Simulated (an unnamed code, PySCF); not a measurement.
Energy difference R1 + R2 → P1, each structure at its B3LYP-D3(BJ)/def2-TZVP stationary point, reached from a drawn start (curvature not checked).
R1, H2O (SMILES O) (charge 0, multiplicity 1, Z-matrix in Å and degrees):
```
O
H 1 0.9627
H 1 0.9627 2 105.24
```
P1, Ge2H8O2 (SMILES O.[GeH3][O][GeH3]) (charge 0, multiplicity 1):
```xyz
12

O     -0.091     0.316    -0.108
Ge    -1.548     0.027     0.902
H     -1.241    -1.104     1.899
H     -2.651    -0.358    -0.089
H     -1.875     1.334     1.650
Ge     1.528     0.853     0.455
H      1.365     2.224     1.138
H      2.382     0.943    -0.814
H      2.074    -0.185     1.451
O      0.125    -1.715    -2.074
H      0.036    -0.961    -1.466
H     -0.106    -1.375    -2.943
```
R2: Ge2H6O (SMILES [GeH3][O][GeH3]), charge 0, multiplicity 1.

P less R. No zero-point or thermal terms; no spin–orbit coupling. One arrangement of each flexible species, with no search for the lowest. No counterpoise correction.

Frozen-core correlation throughout. In cc and def2 sets filled d and f shells under p-block atoms count as core. CBS(a, b) extrapolates the correlation energy as X⁻³ and adds the Hartree–Fock energy of set b.

Codes used: the unnamed code with Gaussian orbitals; PySCF for the D3/D4 terms. All values are computed, each at the level named.

PBE/def2-TZVPPD gives -5.30 kcal/mol for the reaction energy.

Q: Predict the shift from PBE, with its sign, for: PBE-D3(BJ)/def2-TZVPPD, r2SCAN/def2-TZVPPD, PBE0/def2-TZVPPD, wB97M-V/def2-TZVPPD, B2PLYP/def2-TZVPPD, MP2/CBS(aug-cc-pVTZ, aug-cc-pVQZ), MP2/CBS(aug-cc-pVTZ, aug-cc-pVQZ) + ΔCCSD(T)/aug-cc-pVTZ.

A: PBE-D3(BJ)/def2-TZVPPD -1.16; r2SCAN/def2-TZVPPD -0.41; PBE0/def2-TZVPPD 0.28; wB97M-V/def2-TZVPPD -0.57; B2PLYP/def2-TZVPPD 0.14; MP2/CBS(aug-cc-pVTZ, aug-cc-pVQZ) -0.46; MP2/CBS(aug-cc-pVTZ, aug-cc-pVQZ) + ΔCCSD(T)/aug-cc-pVTZ -0.45 kcal/mol. 2 of 7 lie above PBE; the widest gap is to PBE-D3(BJ)/def2-TZVPPD.
